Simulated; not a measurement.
Family: Si29H36 with surface Si-H replaced by Si-OCH3. Gas-phase values, no solvent. Each species was relaxed from one start; no search for lower structures was made at this level. All members: neutral, multiplicity 1. Level: PBE-D3(BJ)/def2-SVP.  Orbital energies are measured against the vacuum level.

```tsv
species	k (number of OCH3 groups)	LUMO (eV)
Si29H36 nanodot	0	-2.43
Si29H35(OCH3)1 nanodot, groups spread as far apart as possible	1	-2.45
Si29H34(OCH3)2 nanodot, groups spread as far apart as possible	2	-2.52
Si29H32(OCH3)4 nanodot, groups spread as far apart as possible	4	-2.49
Si29H30(OCH3)6 nanodot, groups spread as far apart as possible	6	withheld
Si29H27(OCH3)9 nanodot, groups spread as far apart as possible	9	-2.64
Si29H24(OCH3)12 nanodot, groups spread as far apart as possible	12	-2.76
```

Q: Fit LUMO = a + b·x to the 6 complete rows by least squares, with x = k, the number of OCH3 groups. Give a, b and the rms residual, and predict the withheld value.

A: Means of the 6 rows: x̄ = 4.6667, ȳ = -2.5483 eV. Σ(x − x̄)² = 115.33 and Σ(x − x̄)(y − ȳ) = -2.9767, so b = -0.026 and a = ȳ − b·x̄ = -2.427 eV. The rms residual is 0.027 eV. At x = 6 the line gives -2.58 eV. The run for Si29H30(OCH3)6 nanodot, groups spread as far apart as possible gave -2.56 eV, so the line is off by 0.02 eV, within twice the rms residual.

Codes: unnamed code.
